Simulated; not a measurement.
Calculated with an electronic-structure code (gas phase, PBE0-D4/def2-TZVP geometries, no zero-point term in ΔE). CBS: MP2 limit from def2 TZ/QZ plus the TZ coupled-cluster correction, frozen cores. This one scheme is used for every species. DFT in def2-TZVPP. B3LYP here is the variant with VWN-RPA as its local correlation; programs differ in this. HSE06 is defined as in plane-wave codes. Elements past krypton have def2 core potentials. For Te outer-core shells are correlated without core-valence functions, which leaves a few kJ/mol of doubt a bond. Each species was taken in one conformer, which may not be the lowest.

Reaction (formal exchange of groups at a Te–B bond): `NB(F)[TeH]` + `C#CN` → `NC#C[TeH]` + `NBF`

| level | ΔE (kcal/mol) | difference from CCSD(T)/CBS |
| --- | --- | --- |
| LDA (SPW92) | 12.3 | -0.4 |
| PBE-D4 | 11.6 | -1.1 |
| revPBE-D4 | 11.7 | -1.0 |
| BLYP-D4 | 10.8 | -1.9 |
| r2SCAN-D4 | 12.3 | -0.4 |
| B97M-V | 10.9 | -1.8 |
| PBE0-D4 | 12.3 | -0.4 |
| B3LYP-D4 | 11.3 | -1.4 |
| r2SCANh-D4 | 12.5 | -0.2 |
| r2SCAN0-D4 | 12.9 | 0.2 |
| HSE06-D4 | 12.2 | -0.5 |
| BHLYP-D4 | 11.9 | -0.8 |
| CAM-B3LYP-D4 | 11.5 | -1.2 |
| ωB97X-V | 12.0 | -0.7 |
| PBE-QIDH | 12.3 | -0.4 |
| PBE | 11.3 | -1.4 |
| revPBE | 10.9 | -1.8 |
| BLYP | 10.0 | -2.7 |
| r2SCAN | 12.3 | -0.4 |
| PBE0 | 12.0 | -0.7 |
| B3LYP | 10.8 | -1.9 |
| r2SCANh | 12.5 | -0.2 |
| BHLYP | 11.4 | -1.3 |
| CAM-B3LYP | 11.3 | -1.4 |
| RPA@PBE/def2-TZVPP | 10.8 | -1.9 |
| HF/def2-SVP | 13.9 | 1.2 |
| MP2/def2-SVP | 13.7 | 1.0 |
| CCSD/def2-SVP | 14.0 | 1.3 |
| CCSD(T)/def2-SVP | 13.7 | 1.0 |
| HF/def2-TZVPP | 11.7 | -1.0 |
| MP2/def2-TZVPP | 11.9 | -0.8 |
| SCS-MP2/def2-TZVPP | 11.1 | -1.6 |
| CCSD/def2-TZVPP | 12.0 | -0.7 |
| CCSD(T)/def2-TZVPP | 11.9 | -0.8 |
| HF/def2-QZVPP | 11.4 | -1.3 |
| MP2/def2-QZVPP | 12.3 | -0.4 |
| SCS-MP2/def2-QZVPP | 11.5 | -1.2 |
| HF/CBS(def2) | 11.4 | -1.3 |
| MP2/CBS(def2) | 12.7 | 0.0 |
| CCSD/CBS(def2) | 12.8 | 0.1 |
| CCSD(T)/CBS | 12.7 | 0 |

Largest T1 diagnostic among the species: 0.013.

Leaving LDA and LC-ωPBE aside and taking each functional with its dispersion term where it has one, the values spread over 2.1 kcal/mol, from BLYP-D4 to r2SCAN0-D4. LDA lies +1.0 kcal/mol from PBE without D4. From PBE to PBE0 (25 % exact exchange), in def2-TZVPP and without D4, ΔE moves by +0.8 kcal/mol. At CCSD(T), def2-SVP lies +1.0 kcal/mol from the extrapolated value and def2-TZVPP −0.8 kcal/mol.

CCSD(T)/CBS has its own doubt, a few kJ/mol and more with outer-core shells, so smaller differences from it don't rank the levels.

Wall times of runs on species here (6 to 7 atoms): HSE06-D4/def2-TZVPP single point (2 runs), 0.55 to 0.6 s each; PBE0-D4/def2-TZVPP single point (4 runs), 0.45 to 3 s each; CCSD(T)/def2-SVP single point (4 runs), 0.3 to 5.5 s each; r2SCAN-D4/def2-TZVPP single point (4 runs), 0.8 to 6 s each; MP2/def2-QZVPP single point (2 runs), 14 to 17 s each; CCSD(T)/def2-QZVPP single point (2 runs), 2.8 to 2.9 min each. They ran on 2 threads of Arm Neoverse V1 or Arm Neoverse V2 (where recorded). Some hosts were shared, so the times are rough. The program was a development build.
